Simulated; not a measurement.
Kinetic energies: the exact non-interacting value of the Kohn-Sham orbitals and orbital-free approximations, as 100 (|E| - |E exact|)/|E exact|, negative where the magnitude is too small. Species: Ne [Ne]; Lr3+ [Rn] 5f14; Ra2+ [Rn]; Sc3+ [Ar]. Calculated with a radial shooting solver on a logarithmic mesh with Libxc functionals: non-relativistic Kohn-Sham, exchange-only B88, spin-polarised, spherical densities, point nucleus. Every spin shell is full or empty, so the densities are truly spherical. Functionals are evaluated on that one density, not self-consistently.

functional            Ne     Lr3+     Ra2+     Sc3+
exact (hartree)  128.590  33557.0  23093.9  758.193
Thomas-Fermi       -8.58    -4.24    -4.46    -6.90
von Weizsacker    -29.77   -67.50   -65.72   -43.99
TF + vW           +61.65   +28.26   +29.82   +49.11
TF + vW/9          -0.78    -0.63    -0.65    -0.68
revAPBEK           +0.41    +0.18    +0.19    +0.47
Perdew 92          -0.77    -0.62    -0.64    -0.66
Thakkar            -0.24    -0.84    -0.79    -0.25
Pearson            -2.56    -0.76    -0.79    -1.40
PG1               +29.98   +11.26   +11.96   +22.09
DePristo-Kress     -0.44    -0.19    -0.19    0.00
Ernzerhof          +0.11    -0.45    -0.45    -0.15

Timing: 4 timed runs behind this took 0.1 to 0.32 s of wall time each, on one thread (processor not recorded).
